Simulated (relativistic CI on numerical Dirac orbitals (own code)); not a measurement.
## Slater and spin-orbit integrals, Ds XI

Method of calculation: Dirac-Coulomb-Breit CI, KLI orbitals optimised for each configuration, QED by a radiative potential, unscaled Slater integrals (own radial code, finite nucleus).

Slater integrals F^k, G^k are unscaled and averaged over j, outside the closed core [Xe] 4f14 5d10; ζ comes from projecting the Hamiltonian with its Breit term on Σ l·s of the shell.

- 5f14.6s2.6p5.6d: ζ(6p) = 230080, F^2(6p,6d) = 78533, G^1(6p,6d) = 87399, G^3(6p,6d) = 56496, ζ(6d) = 14089 cm⁻¹; <r>(6p) = 1.135, <r^2>(6p) = 1.439, <r>(6d) = 1.418, <r^2>(6d) = 2.236 (bohr units).
- 5f14.6s2.6p5.6f: ζ(6p) = 232940, F^2(6p,6f) = 47992, G^2(6p,6f) = 24965, G^4(6p,6f) = 18016, ζ(6f) = 1299.6 cm⁻¹; <r>(6p) = 1.131, <r^2>(6p) = 1.429, <r>(6f) = 1.934, <r^2>(6f) = 4.176 (bohr units).
- 5f13.6s2.6p6.6d: ζ(5f) = 12202, F^2(5f,6d) = 58488, F^4(5f,6d) = 31027, G^1(5f,6d) = 20384, G^3(5f,6d) = 19180, G^5(5f,6d) = 15795, ζ(6d) = 14228 cm⁻¹; <r>(5f) = 0.7326, <r^2>(5f) = 0.6203, <r>(6d) = 1.405, <r^2>(6d) = 2.198 (bohr units).

In this model ζ of a weakly bound d, f or g electron outside closed shells comes out too small, for d by up to a factor of two or three and at times with the wrong sign; that of an outer p electron is too small as well.

Averages of the first 10 configurations, taken without configuration mixing, which lowers the lowest level and can move excited configurations by several eV; other configurations of the list can lie among them:

| Configuration | Parity | States | Average energy above the lowest level (eV) |
| --- | --- | --- | --- |
| 5f14.6s2.6p6 | even | 1 | 0.0 |
| 5f14.6s2.6p5.6d | odd | 60 | 64.4 |
| 5f14.6s2.6p5.6f | even | 84 | 114.6 |
| 5f13.6s2.6p6.6d | odd | 140 | 69.4 |
| 5f14.6s.6p6.6d | even | 20 | 134.4 |
| 5f14.6s2.6p5.7s | odd | 12 | 80.4 |
| 5f13.6s2.6p6.5g | odd | 252 | 140.4 |
| 5f13.6s2.6p6.7s | odd | 28 | 86.4 |
| 5f14.6s2.6p5.6g | odd | 108 | 154.6 |
| 5f14.6s2.6p5.7p | even | 36 | 102.3 |

Time and hardware: the run behind this needed 1.2 s of wall time on one thread of Intel Xeon 6975P-C (Granite Rapids). The host was shared with other jobs, which can slow a run.
